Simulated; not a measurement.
Geometry (Å), basis aug-cc-pV(Q+d)Z:
```xyz
3

C     -1.02296     0.16202    -0.18222
S      0.50217    -0.03525     0.06038
H     -1.89697    -0.40819     0.12731
```

Output of a run of the program:

```
WARN dft: RAYON_NUM_THREADS=1 ignored (pool sized by the plan → 1); use --threads N
Functional definition: HF
integrals: 0.13 GiB planned
221 factors; integrals over basis functions are off by at most 3.9e0 eV
442 factors; integrals over basis functions are off by at most 6.5e-1 eV
mean field: 0.47 GiB planned
mean field evaluation 1: about -11861.6060 eV, gradient 1.0e1 eV
mean field evaluation 2: about -11862.2603 eV, gradient 5.4e0 eV
mean field evaluation 4: about -11862.4862 eV, gradient 8.1e-1 eV
mean field evaluation 8: about -11862.5221 eV, gradient 3.0e-1 eV
mean field evaluation 16: about -11862.5921 eV, gradient 5.8e-5 eV
mean field evaluation 32: about -11862.5921 eV, gradient 2.3e-6 eV
mean field -11862.59213007 eV, -435.9422200262 hartree, gradient 2.3e-6 eV, S^2 1.004767; 4 other end points of the search recorded, 0 dependent functions left out
6 core orbitals not correlated
reference -11862.59213007 eV, -435.9422200262 hartree; 6, 5 occupied and 203, 204 virtual orbitals, 442 factors
second order -8.57196452 eV of doubles, -0.00000000 eV of singles
Total energy: -11871.16409459 eV, -436.2572339121 hartree
```

Problem. Write an input that produces this run.

Solution. One answer among several that fit: 
```yaml
crystal:
  periodic: [false, false, false]
  atoms:
    - {symbol: C, position_ang: [-1.02295599, 0.16202151, -0.18222466]}
    - {symbol: S, position_ang: [0.50216921, -0.03524627, 0.06037744]}
    - {symbol: H, position_ang: [-1.89697145, -0.40818871, 0.12730887]}
basis:
  gaussian:
    orbitals: aug-cc-pV_Q+d_Z.json
    fitting: {mean_field: def2-universal-jkfit, correlation: aug-cc-pVQZ-RIFIT.json}
magnetization: {spin_polarized: true, initial_magnetization: 1}
correlation: {method: mp2, electrons: outside_noble_gas}
``` A basis named .json is the Basis Set Exchange file of that set.

The determinant is spin-contaminated: <S^2> is 1.00 against 0.75 for a pure state.

Keys are those of the program.
